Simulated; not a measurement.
Species: the hassium ion Hs+. Configuration: [Rn] 5f13 6d6 7p2 (not the ground configuration).

Method: Dirac Kohn-Sham, PBEsol, spin-unpolarised, spherical densities, finite nucleus; open shells fill j = l - 1/2 first; Fermi nuclear charge, rms radius 5.97 fm (estimated from 0.836 A^(1/3) + 0.57 fm); computed with a radial shooting solver on a logarithmic mesh with Libxc functionals.

Energy parts (eV):
part                       energy
total                 -1165991.48
kinetic                1600586.00
electron-nucleus      -3168501.75
Hartree                 419394.90
exchange-correlation    -17470.63

Orbitals (lengths in bohr, moments of r in powers of bohr; r(90%) holds 90 % of the orbital's charge):
orbital,occ.,eigenvalue (eV),<r^2>,r(90%)
1s1/2,2,-173438.8,0.0001602,0.0199
2s1/2,2,-34631.19,0.002290,0.0695
2p1/2,2,-33685.27,0.001498,0.0590
2p3/2,4,-24858.14,0.002647,0.0759
3s1/2,2,-9190.158,0.01504,0.169
3p1/2,2,-8732.352,0.01320,0.161
3p3/2,4,-6616.416,0.01917,0.193
3d3/2,4,-5896.858,0.01409,0.171
3d5/2,6,-5518.687,0.01562,0.179
4s1/2,2,-2577.108,0.06784,0.351
4p1/2,2,-2356.124,0.06609,0.349
4p3/2,4,-1762.225,0.09058,0.407
4d3/2,4,-1416.459,0.08660,0.405
4d5/2,6,-1316.858,0.09371,0.420
4f5/2,6,-861.9741,0.08148,0.405
4f7/2,8,-833.1288,0.08464,0.412
5s1/2,2,-652.5372,0.2665,0.687
5p1/2,2,-555.9842,0.2784,0.706
5p3/2,4,-390.6966,0.3796,0.824
5d3/2,4,-249.5792,0.4369,0.896
5d5/2,6,-225.6201,0.4744,0.934
6s1/2,2,-119.5952,1.158,1.44
6p1/2,2,-86.6349,1.352,1.57
5f5/2,6,-62.3103,0.7157,1.19
5f7/2,7,-57.6846,0.7522,1.22
6p3/2,4,-54.7963,2.002,1.91
6d3/2,4,-18.2795,3.734,2.71
6d5/2,2,-15.8676,4.281,2.91
7p1/2,2,-10.6689,10.48,4.45
7p3/2,0,-7.5297,16.21,5.54

The highest occupied level is 7p1/2 at -10.669 eV. Summed over all electrons, <r^2> = 77.25 bohr^2, which gives a Langevin (diamagnetic) susceptibility term of -61.2 x 10^-6 cm^3/mol.

Run time: the run behind this took 0.24 s (wall time) on one thread (processor not recorded).
